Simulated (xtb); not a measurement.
xtb input (GFN2-xTB):

```bash
xtb mol.xyz --gfn 2 --sp --chrg -1 --uhf 0
```
mol.xyz:
```
2

Cd    -0.00000000    -0.00000000    -0.03670422
H      0.00000000     0.00000000     1.76180242
```

End of the output:

```
         :::::::::::::::::::::::::::::::::::::::::::::::::::::
         ::                     SUMMARY                     ::
         :::::::::::::::::::::::::::::::::::::::::::::::::::::
         :: total energy              -1.124811855969 Eh    ::
         :: gradient norm              0.119622680579 Eh/a0 ::
         :: HOMO-LUMO gap              4.975533031769 eV    ::
         ::.................................................::
         :: SCC energy                -1.125843400171 Eh    ::
         :: -> isotropic ES            0.165219205690 Eh    ::
         :: -> anisotropic ES         -0.001650918326 Eh    ::
         :: -> anisotropic XC          0.001209114439 Eh    ::
         :: -> dispersion             -0.005432805357 Eh    ::
         :: repulsion energy           0.001031544202 Eh    ::
         :: add. restraining           0.000000000000 Eh    ::
         :: total charge              -1.000000000000 e     ::
         :::::::::::::::::::::::::::::::::::::::::::::::::::::

           -------------------------------------------------
          |                Property Printout                |
           -------------------------------------------------

    * Orbital Energies and Occupations

         #    Occupation            Energy/Eh            Energy/eV
      -------------------------------------------------------------
         1        2.0000           -0.1107161              -3.0127
         2        2.0000            0.0583379               1.5875 (HOMO)
         3                          0.2411853               6.5630 (LUMO)
         4                          0.2411853               6.5630
         5                          0.5824702              15.8498
      -------------------------------------------------------------
                  HL-Gap            0.1828475 Eh            4.9755 eV
             Fermi-level            0.1497616 Eh            4.0752 eV

     #   Z          covCN         q      C6AA      α(0)
     1  48 Cd       0.831    -0.237   417.921    46.673
     2   1 H        0.831    -0.763   938.797    48.056

 Mol. C6AA /au·bohr⁶  :       2554.178115
 Mol. C8AA /au·bohr⁸  :      90684.974294
 Mol. α(0) /au        :         94.728407

Wiberg/Mayer (AO) data.
largest (>0.10) Wiberg bond orders for each atom

 ---------------------------------------------------------------------------
     #   Z sym  total        # sym  WBO       # sym  WBO       # sym  WBO
 ---------------------------------------------------------------------------
     1  48 Cd   0.417 --     2 H    0.417
     2   1 H    0.417 --     1 Cd   0.417
 ---------------------------------------------------------------------------

Topologies differ in total number of bonds
Writing topology from bond orders to xtbtopo.mol

molecular dipole:
                 x           y           z       tot (Debye)
 q only:        0.000       0.000      -2.525
   full:        0.000       0.000      -1.377       3.501
molecular quadrupole (traceless):
                xx          xy          yy          xz          yz          zz
Note: The following floating-point exceptions are signalling: IEEE_DENORMAL
normal termination of xtb
 q only:        4.231       0.000       4.231       0.000       0.000      -8.462
  q+dip:        4.711       0.000       4.711      -0.000      -0.000      -9.422
   full:        6.321      -0.000       6.321      -0.000      -0.000     -12.642

           -------------------------------------------------
          | TOTAL ENERGY               -1.124811855969 Eh   |
          | GRADIENT NORM               0.119622680579 Eh/α |
          | HOMO-LUMO GAP               4.975533031769 eV   |
           -------------------------------------------------

------------------------------------------------------------------------
------------------------------------------------------------------------
 total:
 SCF:
```

This state (charge -1, singlet) is run at the relaxed geometry of the species with charge 0 and multiplicity 2.
